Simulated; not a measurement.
Results of a calculation; reference values are marked as such.
Species: the californium ion Cf4+. Configuration: [Rn] 5f8. Level of theory: scalar-relativistic Kohn-Sham, LDA (Slater exchange, Perdew-Wang correlation), spin-unpolarised, spherical densities, finite nucleus; Fermi nuclear charge, rms radius 5.84 fm (estimated from 0.836 A^(1/3) + 0.57 fm) (a radial shooting solver on a logarithmic mesh with Libxc functionals).

Normalised radial functions P(r) = r R(r), r in bohr:

r	6p
0.001409	0.0052
0.001895	0.0082
0.002527	0.0128
0.003371	0.0198
0.004532	0.0308
0.006044	0.0465
0.008126	0.0693
0.01084	0.0987
0.01446	0.1336
0.01944	0.1682
0.02592	0.1857
0.03485	0.1627
0.04648	0.0769
0.062	-0.0694
0.08336	-0.2187
0.1112	-0.2386
0.1483	-0.0450
0.1994	0.2604
0.2659	0.3326
0.3575	-0.0216
0.4768	-0.4558
0.636	-0.4088
0.855	0.2149
1.14	0.8191
1.521	0.9428
2.045	0.6314
2.727	0.2633
3.667	0.0599
4.891	0.0069

6p: eigenvalue -65.799 eV, 4 radial nodes at r = 0.0546, 0.155, 0.353, 0.784 bohr, <r> = 1.55 bohr, 90 % of the charge inside 2.22 bohr.

The calculation behind this took 0.13 s (wall time) on one thread (processor not recorded).
